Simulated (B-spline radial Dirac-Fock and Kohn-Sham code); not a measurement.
Calculated with an atomic code on a B-spline grid, using Dirac-Fock (average of configuration) total-energy differences with a finite nucleus, the Breit interaction including its frequency dependence, and self-energy and vacuum-polarisation corrections. Correlation energy is missing from these numbers.

**Question.** An atom or ion in its tabulated ground configuration has these computed binding energies (the last is its least bound level). Which is it?

```
level  binding energy (eV)
    K             131581.8
   L1              27868.6
   L2              26995.3
   M2               9164.2
   M3               8025.1
   M5               7216.0
 N4,5               3631.5
```

**Answer.** Cm⁵⁸⁺: Z = 96 with 38 electrons, [Kr] 4d2. The hydrogen-like estimate √(E/Ry) = 98.3 for the K level lies 2.3 above Z (screening lowers it, relativity raises it); the outermost level, at 3631.5 eV, fixes the charge.

**Question.** Identify the element and charge state from the binding energies below (tabulated ground configuration; the least bound level is included).

```csv
level,binding energy (eV)
2p3/2,30198.3
3p1/2,13598.3
3d3/2,10599.6
3d5/2,10191.9
4p1/2,6442.6
4p3/2,5658.0
4d,5270.5
```

**Answer.** Mt⁷¹⁺: Z = 109 with 38 electrons, [Kr] 4d2.

**Question.** An atom or ion in its tabulated ground configuration has these computed binding energies (the last is its least bound level). Which is it?

```tsv
level	binding energy (eV)
K	76252.3
L1	18086.6
L2,3	16769.3
```

**Answer.** W⁶⁶⁺: Z = 74 with 8 electrons, [He] 2s2 2p4. The hydrogen-like estimate √(E/Ry) = 74.9 for the K level lies 0.9 above Z (screening lowers it, relativity raises it); the outermost level, at 16769.3 eV, fixes the charge.

**Question.** Identify the element and charge state from the binding energies below (tabulated ground configuration; the least bound level is included).

```
level  binding energy (eV)
   1s             103916.7
   3s               4837.3
3p3/2               3799.5
4f7/2                286.9
   6s                42.33
6p3/2                18.80
   7s                 4.35
```

**Answer.** Ra: Z = 88 with 88 electrons, [Rn] 7s2. The hydrogen-like estimate √(E/Ry) = 87.4 for the K level lies 0.6 below Z (screening lowers it, relativity raises it); the outermost level, at 4.35 eV, fixes the charge.

**Question.** Identify the element and charge state from the binding energies below (tabulated ground configuration; the least bound level is included).

```csv
level,binding energy (eV)
1s,6643.2
2s,879.7
2p1/2,758.6
3s,184.2
3p1/2,145.8
3p3/2,144.3
3d,93.04
```

**Answer.** Mn⁵⁺: Z = 25 with 20 electrons, [Ar] 3d2. The hydrogen-like estimate √(E/Ry) = 22.1 for the K level lies 2.9 below Z; the outermost level, at 93.04 eV, fixes the charge.
